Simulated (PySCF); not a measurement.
Species: C₅H₁₂Si.
Numbering: `[CH3:1][C@H:2]1[CH2:3][C@H:4]([SiH3:5])[CH2:6]1` (hydrogens: H7, H8, H9 on C1; H10 on C2; H11, H12 on C3; H13 on C4; H14, H15, H16 on Si5; H17, H18 on C6)

The closed-shell ground state was solved at several levels (PySCF, density fitting, gas phase, non-relativistic). Geometry: PBE0-D3(BJ)/def2-SVP, one conformer, isolated molecule.

| level | basis functions | HOMO (eV) | LUMO (eV) | gap (eV) | dipole (D) |
| --- | --- | --- | --- | --- | --- |
| PBE0/pcSseg-1 | 169 | -8.09 | 0.95 | 9.04 | 0.97 |
| CAM-B3LYP/def2-SVPD | 220 | -9.41 | 1.26 | 10.67 | 0.90 |

Question: Estimate the row for KT3/pcSseg-1, a basis of 169 functions; the other rows only guide the guess.

Answer: HOMO -6.95 eV, LUMO 0.13 eV, gap 7.08 eV, dipole 0.93 D.

Question: Over all these levels, which gives the widest orbital gap and which the narrowest?

Answer: CAM-B3LYP/def2-SVPD (range-separated hybrid) has the widest, 10.67 eV, and KT3/pcSseg-1 (GGA) the narrowest, 7.08 eV. Functional and basis both differ between the two, so the spread mixes both effects.

Question: How far do the dipole and the HOMO energy spread over the levels?

Answer: The dipole runs from 0.90 to 0.97 D (mean 0.93 D) and the HOMO from -9.41 to -6.95 eV.

Wall-clock times with 18 atoms in the input: PBE0/pcSseg-1 NMR shielding, 30 s; KT3/pcSseg-1 NMR shielding, 31 s; TDDFT CAM-B3LYP/def2-SVPD, 4 min. They ran on one thread of Arm Neoverse V1. Each time covers all that its run computed. The hosts were shared with other jobs, which can slow a run.
